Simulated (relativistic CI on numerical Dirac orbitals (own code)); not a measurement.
# Line list: Electric-dipole lines, Mt XLII

Method of calculation: Dirac-Coulomb-Breit CI, separate exchange-only KLI orbitals for each configuration, model QED (radiative potential, 1s self-energy scaled to tabulated hydrogen-like ionisation energies), unscaled Slater integrals (own radial code, finite nucleus).

Configurations in the expansion (outside the closed core [Kr] 4d10 4f14): 5s2.5p6, 5s2.5p5.5d, 5s2.5p5.5f, 5s.5p6.5d, 5s2.5p5.5g, 5s.5p6.5f, 5s2.5p5.6s, 5s.5p6.5g, 5p6.5d2, 5p5.5d3, 5p5.5d2.5f, 5p5.5d2.5g, 5p5.5d2.6s. Double excitations out of closed p, d and f shells are left out; levels of such configurations are missing from the list, as are those of other unlisted configurations, and high levels can miss mixing partners.

```csv
λ vac (Å),Lower,Upper,A (s⁻¹),log gf,S velocity/length
25.883,5s2.5p6 1S_0 [1],5s2.5p5.6s 1P°_1 [23],4.61e+12,0.14,0.91
32.134,5s2.5p6 1S_0 [1],5s2.5p5.5d 3D°_1 [11],7.39e+12,0.54,0.82
36.801,5s2.5p5.5d 1D°_2 [7],5s.5p6.5d 1D_2 [27],2.25e+12,0.36,0.90
36.986,5s2.5p5.5f 1F_3 [17],5s.5p6.5f 1F°_3 [45],1.98e+12,0.45,0.93
37.156,5s2.5p5.5g 3H°_6 [30],5s.5p6.5g 3G_5 [52],3.36e+12,0.88,0.85
37.170,5s2.5p5.5d 3F°_3 [4],5s.5p6.5d 3D_2 [25],3.67e+12,0.58,0.97
37.194,5s2.5p5.5f 3G_5 [16],5s.5p6.5f 3F°_4 [44],3.31e+12,0.79,0.91
37.211,5s2.5p5.5d 3P°_1 [3],5s.5p6.5d 3D_1 [24],2.73e+12,0.23,0.86
37.213,5s2.5p5.5f 3G_4 [14],5s.5p6.5f 3F°_3 [43],3.38e+12,0.69,0.92
37.244,5s2.5p5.5d 3F°_4 [6],5s.5p6.5d 3D_3 [26],3.29e+12,0.68,1.00
37.272,5s2.5p5.5g 3H°_5 [31],5s.5p6.5g 3G_4 [51],2.73e+12,0.71,0.86
37.296,5s2.5p5.5d 3D°_2 [5],5s.5p6.5d 3D_2 [25],1.53e+12,0.20,0.88
37.299,5s2.5p5.5d 3D°_3 [8],5s.5p6.5d 1D_2 [27],1.67e+12,0.24,0.95
37.534,5s2.5p5.5d 3D°_2 [5],5s.5p6.5d 3D_1 [24],2.31e+12,0.17,0.95
37.850,5s2.5p5.5f 3F_4 [19],5s.5p6.5f 3F°_4 [44],1.53e+12,0.47,0.96
38.009,5s2.5p5.5d 3D°_3 [8],5s.5p6.5d 3D_3 [26],1.57e+12,0.38,0.92
51.673,5s2.5p5.5d 3F°_2 [10],5s2.5p5.5f 3G_3 [36],1.59e+12,0.65,0.97
51.769,5s.5p6.5d 3D_1 [24],5s.5p6.5f 3F°_2 [42],1.79e+12,0.55,0.92
51.771,5s2.5p5.5d 3D°_2 [5],5s2.5p5.5f 3F_3 [15],1.28e+12,0.56,0.95
51.901,5s2.5p5.5d 3P°_1 [3],5s2.5p5.5f 3D_2 [13],8.90e+11,0.25,0.90
52.027,5s2.5p5.5d 3F°_3 [4],5s2.5p5.5f 3G_4 [14],1.57e+12,0.76,0.99
52.112,5s.5p6.5d 3D_2 [25],5s.5p6.5f 3F°_3 [43],1.62e+12,0.66,0.93
53.738,5s2.5p5.5d 3D°_1 [11],5s2.5p5.5f 3F_2 [37],1.37e+12,0.47,0.97
57.889,5s2.5p5.5d 3P°_2 [18],5s2.5p5.5f 3D_3 [38],1.37e+12,0.68,0.86
58.086,5s.5p6.5d 3D_3 [26],5s.5p6.5f 3F°_4 [44],1.24e+12,0.75,0.92
58.175,5s2.5p5.5d 1D°_2 [7],5s2.5p5.5f 1F_3 [17],1.02e+12,0.56,0.90
58.192,5s2.5p6 1S_0 [1],5s2.5p5.5d 1P°_1 [9],2.14e+12,0.51,0.71
58.208,5s2.5p5.5d 3F°_4 [6],5s2.5p5.5f 3G_5 [16],1.25e+12,0.84,0.99
58.336,5s2.5p5.5d 3F°_3 [20],5s2.5p5.5f 3G_4 [39],1.24e+12,0.75,0.96
58.461,5s2.5p5.5d 3D°_3 [8],5s2.5p5.5f 3F_4 [19],1.13e+12,0.72,0.94
58.641,5s.5p6.5d 1D_2 [27],5s.5p6.5f 1F°_3 [45],1.31e+12,0.67,0.92
58.756,5p6.5d2 1G_4 [59],5p5.5d3 1G°_4 [118],2.00e+12,0.97,0.78
58.873,5p6.5d2 3F_2 [54],5p5.5d3 3G°_3 [86],2.05e+12,0.87,0.88
59.243,5p6.5d2 3F_4 [60],5p5.5d3 3F°_4 [131],1.86e+12,0.94,0.81
60.917,5s2.5p5.5f 3F_3 [15],5s2.5p5.5g 1G°_4 [33],5.50e+11,0.44,1.01
61.031,5s2.5p5.5f 3G_3 [36],5s2.5p5.5g 3H°_4 [46],9.84e+11,0.69,1.03
61.228,5s2.5p5.5f 3D_2 [13],5s2.5p5.5g 3F°_3 [29],6.64e+11,0.42,0.94
61.272,5s2.5p5.5f 3G_4 [14],5s2.5p5.5g 3H°_5 [31],9.78e+11,0.78,1.05
62.269,5s2.5p5.5d 1P°_1 [9],5s2.5p5.5f 1D_2 [21],8.22e+11,0.38,1.05
63.491,5s.5p6.5f 3F°_4 [44],5s.5p6.5g 3G_5 [52],8.74e+11,0.76,0.99
63.601,5s2.5p5.5f 3G_5 [16],5s2.5p5.5g 3H°_6 [30],9.14e+11,0.86,1.06
63.666,5s2.5p5.5f 3D_3 [38],5s2.5p5.5g 3F°_4 [47],1.03e+12,0.75,0.93
63.696,5s2.5p5.5f 3G_4 [39],5s2.5p5.5g 3H°_5 [48],9.11e+11,0.78,1.03
63.708,5s2.5p5.5f 3F_4 [19],5s2.5p5.5g 3G°_5 [34],8.70e+11,0.77,1.00
64.624,5s2.5p5.5f 1D_2 [21],5s2.5p5.5g 1F°_3 [35],7.00e+11,0.49,1.01
```

Terms are leading LS components. Brackets give the number of a level in order of energy, since labels repeat. The list gives strong lines, with weight on those to low levels, among the lowest 200 of 1252 levels, so that lines to higher ones, which can be the strongest, are missing. Levels whose partners in the same complex of configurations lie outside the list can be far off, and so can their lines. Rates are taken at the computed energies, electric ones in the length gauge. A velocity-to-length ratio far from 1 marks an uncertain rate.

At this charge energies of transitions that change n are usually good to better than 1 %, and those within a shell (Δn = 0) to a few per cent.

LS names give the leading component of a level, which can be under half, so a name can repeat, a term be missing and a line seem to break the LS rules.

Timing: the run behind this took 1.4 s on one thread of Arm Neoverse V1. The host was shared with other jobs, which can slow a run.
